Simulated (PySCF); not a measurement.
## Substituent chemical shifts

Parent skeleton `[CH:1]1=[CH:2][O:3][AlH2-:4][O+:5]=[CH:6]1`; one hydrogen on atom 1 is replaced by X. Hydrogens on one atom are averaged.

[PySCF 2.14.0 with density-fitted response routines: shieldings: GIAO PBE0/pcSseg-1; geometry from PBE0-D3(BJ)/def2-SVP; no relativistic terms; one computed conformer; in vacuum; equivalent nuclei averaged]

Referencing at the same level of theory: 13C and 1H against TMS; H2O for 17O; 27Al vs AlH4-.

Parent (X = H): C1 107.9, C2 190.4, O3 317.6, Al4 48.3, O5 317.6, C6 190.4, H(C2) 8.12, H(Al4) 4.40, H(C6) 8.12 ppm. Effects are Δδ = δ(X) − δ(H), positive for deshielding.

Problem. Order these by the shift of C6, most shielded first.
A. X = OSiH3
B. X = SO2CF3
C. X = COCF3
D. X = CH2CF3
E. X = tBu

Solution. A (-8.9 ppm), E (+0.0 ppm), D (+2.2 ppm), B (+4.8 ppm), C (+7.6 ppm).

Problem. Order these by the shift of O3, most shielded first.
A. X = tBu
B. X = CF=CF2
C. X = OiPr
D. X = SO2CF3
E. X = COCF3
F. X = CH2CF3

Solution. C (-20.8 ppm), A (-11.3 ppm), F (+1.4 ppm), B (+3.8 ppm), D (+22.1 ppm), E (+26.0 ppm).

Unscaled 17O shifts of doubly bonded oxygen tend to come out too high, by tens of ppm or more. Experimental scales use liquid or dissolved standards, which lie at an offset from isolated H2O (liquid H2O: subtract about 36 ppm).

Timing: 10 timed runs behind this (PBE0/pcSseg-1 NMR shielding; inputs of 11 to 23 atoms) took 13 to 93 s of wall time each (median 46 s), on one thread of various Arm Neoverse processors (where recorded). Some hosts were shared with other jobs, which can slow a run.
